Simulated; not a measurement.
# 1,1-elimination that frees a divalent centre

Start structure (CH₇ClSi₂, closed shell), relaxed at PBE0-D4/def2-TZVP:

```xyz
11
angstrom
Si 1.5171 1.0493 -0.0887
Si -0.6952 0.3097 -0.2748
Cl -1.8488 1.4962 0.9723
H -1.2059 0.5252 -1.6549
C -0.9099 -1.4733 0.2226
H 1.6162 2.4847 -0.4614
H 2.3976 0.2547 -0.9897
H 1.9873 0.8736 1.3118
H -1.9608 -1.7640 0.1606
H -0.5655 -1.6359 1.2458
H -0.3321 -2.1201 -0.4435
```

The step: CH₇ClSi₂ ([CH3][SiH]([SiH3])[Cl]) → SiH₃Cl ([SiH3][Cl]) + CH₄Si ([CH3][SiH]) (still joined by a long Si–Cl bond); bonds formed: Si1–Cl3; bonds broken: Si1–Si2; bonds weakened to dative contacts: Si2–Cl3. Program: an electronic-structure code. Basis: def2-TZVPP and def2-QZVPP. Cores are frozen in the correlated methods. Extrapolation: Hartree–Fock as exp(−7.88 √X), correlation as X^−2.97. Energies below are by CCSD(T) at an estimated basis limit (MP2 extrapolated from triple and quadruple zeta, plus CCSD(T) − MP2 in triple zeta).

Problem. What are the electronic barrier and the energy of the step, from the start structure to the end structure? (To be estimated.)

Solution. Computed: Barrier 53.80 kcal/mol; step energy 51.64 kcal/mol (uphill); reverse barrier, their difference, 2.16 kcal/mol. Barrier and step energy count from the start structure, the reverse barrier from the end structure.

The saddle point: One imaginary mode of 119i cm⁻¹.
```
   pair  start (Å)  saddle (Å)  end (Å)
Si1–Cl3       3.56        2.16     2.11
Si1–Si2       2.34        2.77     3.11
Si2–Cl3       2.07        2.43     2.53
```

Zero-point energy (harmonic, PBE0-D4): ZPE is 45.19 kcal/mol at the start and 44.44 kcal/mol at the saddle, so the barrier goes from 53.80 to 53.06 kcal/mol.

No T1 diagnostic of these runs exceeds 0.012.

Losses and insertions of silylenes and their heavier kin drive the gas-phase chemistry of silicon and germanium vapour deposition.

Labels in which every atom is bracketed show which atoms are joined, not bond orders.

For scale, one of the runs: CCSD(T)/def2-TZVPP, 255 basis functions (an equivalent command: `dft run in.yaml --threads 4`). Hardware: 4 CPU threads, shared host. Wall time 110 s; peak host memory 5.1 GiB.
